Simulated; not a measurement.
A set of 12 reactions (group exchange), with CCSD(T)/CBS values in kJ/mol:

| reaction | ΔE |
| --- | --- |
| `Cl[SiH](Cl)C[CH2][GeH3]` + `CC=S` → `C[C](=S)[GeH3]` + `CC[SiH](Cl)Cl` | -6.6 |
| `FC[SiH]([SiH3])S` + `O[SiH2]OCF` → `O[SiH2][SiH]([SiH3])S` + `FCOCF` | 124.7 |
| `[NH2][Al]([OH])[SiH3]` + `[SnH4]` → `[OH][Al]([SiH3])[SnH3]` + NH₃ | 44.0 |
| `C[Se][SnH3]` + `CCC(C)C` → `[SeH][SnH3]` + `CCC(C)CC` | -3.6 |
| `N[Si](Cl)(Cl)Cl` + `CC(Cl)[SiH2]N` → `N[SiH2][Si](N)(Cl)Cl` + `CC(Cl)Cl` | 160.6 |
| `N[Si](Cl)(Cl)Cl` + `N[SiH](Cl)Cl` → `N[SiH](Cl)[Si](N)(Cl)Cl` + Cl₂ | 369.1 |
| `N#[C][GeH]([C]#N)[C]#N` + `N#COC=O` → `N#[C][Ge]([C]#N)([C]#N)[C]#N` + `O=CO` | -109.4 |
| `CB[SiH2]O` + `[CH3][SnH3]` → `[CH3][SnH2][SiH2]O` + `BC` | -43.1 |
| `FB(F)[SeH]` + `NC1CO1` → `[SeH]C1CO1` + `NB(F)F` | -51.8 |
| `[NH2][Ge][O][SiH3]` + `NC(O)(O)F` → `[NH2][Ge][NH2]` + `OC(O)(F)O[SiH3]` | 52.1 |
| `C[SiH2]SS` + `OBCl` → `C[SiH2]B(O)Cl` + `SS` | 90.1 |
| `C#CBF` + `FB([SiH3])Br` → `FBB([SiH3])Br` + `C#CF` | 348.2 |

Calculated with an electronic-structure code (gas phase, PBE0-D4/def2-TZVP geometries, no zero-point term in ΔE). CCSD(T)/CBS adds triple-zeta CCSD(T) − MP2 to the extrapolated MP2 energy (def2 sets, frozen cores). This one scheme is used for every species. DFT in def2-TZVPP. B3LYP here is the variant with VWN-RPA as its local correlation; programs differ in this. def2 core potentials past Kr. For Br, Ge, Se, Sn outer-core shells are correlated without core-valence functions, which leaves a few kJ/mol of doubt a bond. Scalar relativity is left out up to krypton. Each species was taken in one conformer, which may not be the lowest.

Task: Give the mean, mean absolute and largest difference (level minus CCSD(T)/CBS, kJ/mol) for: PBE-D4, PBE0-D4, ωB97X-V, ωB97M-V, B2PLYP, PBE, r2SCAN, PBE0, B3LYP, HF/def2-TZVPP, MP2/def2-TZVPP, CCSD(T)/def2-TZVPP, HF/def2-QZVPP, CCSD/CBS(def2). (Best estimate.)

Result: the program gave:
| level | mean | mean absolute | largest |
| --- | --- | --- | --- |
| PBE-D4 | -7.0 | 13.0 | -33.8 |
| PBE0-D4 | -4.0 | 7.9 | -18.9 |
| ωB97X-V | -0.3 | 5.4 | -12.9 |
| ωB97M-V | 2.2 | 3.4 | 9.3 |
| B2PLYP | 2.1 | 3.3 | 8.6 |
| PBE | -6.3 | 13.2 | -29.5 |
| r2SCAN | 1.5 | 4.8 | 16.7 |
| PBE0 | -3.2 | 7.8 | -17.3 |
| B3LYP | -0.2 | 6.0 | 16.4 |
| HF/def2-TZVPP | 6.7 | 8.2 | 30.5 |
| MP2/def2-TZVPP | 4.7 | 6.7 | 25.7 |
| CCSD(T)/def2-TZVPP | 0.4 | 2.5 | 6.5 |
| HF/def2-QZVPP | 7.1 | 8.6 | 28.8 |
| CCSD/CBS(def2) | 0.8 | 1.4 | 4.5 |

The largest T1 diagnostic in the set is 0.017, for `N#COC=O` (customary mark 0.02).

CCSD(T)/CBS is a level of theory with its own doubt, and the functionals carry their triple-zeta basis error, so these figures describe this set and don't rank the functionals.

Wall times of runs on species here (2 to 20 atoms): PBE-D4/def2-TZVPP single point (47 runs), 0.65 to 20 s each on 2 to 4 threads, plus one NVIDIA H100 GPU for 6 of the runs; wB97X-V/def2-TZVPP single point (47 runs), 1.8 to 36 s each on 2 to 4 threads, plus one NVIDIA H100 GPU for 6 of the runs; MP2/def2-QZVPP single point (39 runs), 4.7 to 41 s each on 2 to 4 threads, plus one NVIDIA H100 GPU for 7 of the runs; PBE0-D4/def2-TZVP vibrational analysis (34 runs), 4.2 s to 3.6 min each on 2 to 4 threads, plus one NVIDIA H100 GPU for 2 of the runs. They ran on various AMD EPYC, Arm Neoverse and Intel Xeon processors (where recorded). Some hosts and some GPUs were shared with other jobs. The program was a development build.
